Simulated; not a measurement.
Consider the β-hydride elimination: `CBC(C)C` → `BC` + `C=CC`.

Computed with an electronic-structure code on PBE0-D4/def2-TZVP structures; ΔE is electronic, products minus reactants. CCSD(T)/CBS is the MP2 limit (def2-TZVPP, def2-QZVPP) plus CCSD(T) − MP2 in def2-TZVPP, frozen cores. This one scheme is used for every species. Each species was taken in one conformer, which may not be the lowest.

```tsv
species	HF/def2-TZVPP energy (Eh)
`CBC(C)C`	-182.62445
`BC`	-65.46777
`C=CC`	-117.11985
```

Problem. Work out ΔE.

Solution. ΔE = (-65.46777) + (-117.11985) − (-182.62445) = 0.03683 Eh = +1.00 eV. CCSD(T)/CBS gives +1.39 eV.

Problem. What do rigid-rotor, harmonic-oscillator terms from PBE0-D4/def2-TZVP frequencies (298.15 K, 1 bar) make of the CCSD(T)/CBS value? (Best estimate.)

Solution. Computed: ΔZPE = -0.17 eV, ΔH = +1.25 eV, ΔS = 151 J/(mol·K), ΔG = +0.78 eV. Modes under 50 cm⁻¹ make the entropy rough.

Largest T1 diagnostic among the species: 0.010.

Leaving LDA and LC-ωPBE aside and taking each functional with its dispersion term where it has one, the values, not all of them listed here, spread over 0.37 eV, from BLYP-D4 to PBE-QIDH. LDA lies +0.49 eV from PBE without D4. In def2-TZVPP, CCSD(T) changes the Hartree–Fock value by +0.37 eV (the triples alone add +0.02 eV) and MP2 changes it by +0.48 eV. From r2SCAN to r2SCAN0 (25 % exact exchange), in def2-TZVPP and without D4, ΔE moves by +0.07 eV.

Wall times of runs on species here (7 to 16 atoms): PBE0-D4/def2-TZVPP single point (3 runs), 1.2 to 16 s each on 2 threads; PBE0-D4/def2-TZVP vibrational analysis (3 runs), 38 s to 4.8 min each on 2 threads, plus one NVIDIA H100 GPU for one of the runs. The processor wasn't recorded. Some GPUs were shared with other jobs. The program was a development build.
